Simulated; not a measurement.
The lanthanum ion La+, configuration [Xe] 5d2. All-electron calculation, Dirac Kohn-Sham, SOGGA, spin-unpolarised, spherical densities, finite nucleus; open shells fill j = l - 1/2 first; Fermi nuclear charge, rms radius 4.855 fm. Program: a radial shooting solver on a logarithmic mesh with Libxc functionals.

Normalised radial functions P(r) = r R(r) (large component), r in bohr:

r           5s1/2    5p3/2    5d3/2
0.002144   0.0616   0.0018   0.0000
0.003355   0.0856   0.0043   0.0000
0.00521    0.1130   0.0096   0.0002
0.008154   0.1382   0.0211   0.0005
0.01276    0.1451   0.0443   0.0016
0.01982    0.1078   0.0850   0.0048
0.03102   -0.0009   0.1452   0.0144
0.04855   -0.1604   0.1974   0.0388
0.07538   -0.2333   0.1645   0.0880
0.118     -0.0298  -0.0360   0.1563
0.1832     0.3102  -0.2741   0.1745
0.2867     0.1616  -0.1458   0.0308
0.4488    -0.4467   0.3487  -0.2229
0.6968    -0.2196   0.2945  -0.2364
1.091      0.7411  -0.4935   0.1538
1.707      0.8520  -0.8499   0.5643
2.651      0.3073  -0.4666   0.6075
4.149      0.0337  -0.0967   0.3618
6.442      0.0008  -0.0062   0.1184
10.08      0.0000  -0.0001   0.0144

5s1/2: eigenvalue -42.475 eV, 4 radial nodes at r = 0.0309, 0.122, 0.323, 0.774 bohr, <r> = 1.56 bohr, 90 % of the charge inside 2.25 bohr. 5p3/2: eigenvalue -25.377 eV, 3 radial nodes at r = 0.111, 0.330, 0.839 bohr, <r> = 1.84 bohr, 90 % of the charge inside 2.69 bohr. 5d3/2: eigenvalue -7.110 eV, 2 radial nodes at r = 0.303, 0.944 bohr, <r> = 2.86 bohr, 90 % of the charge inside 4.47 bohr.

Run time: the calculation behind this took 0.14 s (wall time) on one thread (processor not recorded).
